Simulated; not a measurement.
`C#C[SiH](Cl)OC` + H–F → `C#C[SiH](F)OC` + HCl at 500 K and 1 bar (ligand exchange at the Si–Cl bond).

Program: an electronic-structure code. Geometries: PBE0-D4/def2-TZVP. ΔE: electronic, gas phase. CCSD(T)/CBS is the MP2 limit (def2-TZVPP, def2-QZVPP) plus CCSD(T) − MP2 in def2-TZVPP, frozen cores. This one scheme is used for every species. One conformer a species, not always the lowest.

```tsv
species	CCSD(T)/CBS energy (Eh)	H − E (kJ/mol)	S (J/(mol·K))
`C#C[SiH](Cl)OC`	-941.23261	243.7	449.8
H–F	-100.39570	39.4	188.7
`C#C[SiH](F)OC`	-581.26380	245.5	437.8
HCl	-460.38127	32.5	201.9
```

H − E and S are ideal-gas, rigid-rotor, harmonic terms from PBE0-D4/def2-TZVP, for one conformer and one mirror image of each species. 1 Eh = 2625.50 kJ/mol, R = 8.31446 J/(mol·K).

Q: By hand: ΔE, ΔH, ΔS and ΔG.

A: ΔE = (-581.26380) + (-460.38127) − (-941.23261) − (-100.39570) = -0.01676 Eh = -44.0 kJ/mol. Δ(H − E) = 245.5 + 32.5 − 243.7 − 39.4 = -5.1, so ΔH = -49.1 kJ/mol. ΔS = 437.8 + 201.9 − 449.8 − 188.7 = 1.2 J/(mol·K). ΔG = -49.1 − 500 × (1.2)/1000 = -49.7 kJ/mol.

Q: By hand: the equilibrium constant, and the temperature at which ΔG would vanish if ΔH and ΔS stayed fixed.

A: log₁₀ K = −ΔG/(RT ln 10) = 5.2. ΔH and −TΔS have one sign here, so there is no such temperature.

The number of gas molecules stays the same, so ΔS is small and ΔH decides. A doubt of 5 kJ/mol in ΔE shifts log₁₀ K by 0.5 here. Other conformers and mirror images would add mixing entropy, several J/(mol·K) or more a flexible species. These are equilibria of isolated gas molecules and say nothing of rates. Largest T1 diagnostic: 0.012 (customary marks: 0.02 for closed shells, 0.045 for open ones).

ΔS is within the doubt of such terms, so its sign, and with it that verdict, could turn.

Wall times of runs on species here (2 to 11 atoms): CCSD(T)/def2-QZVPP single point (2 runs), 0.75 to 0.95 s each on 2 threads; PBE0-D4/def2-TZVP vibrational analysis (4 runs), 1.2 s to 3.2 min each on 2 to 4 threads. The processor was Arm Neoverse V1 (where recorded). Some hosts were shared, so the times are rough. The program was a development build.
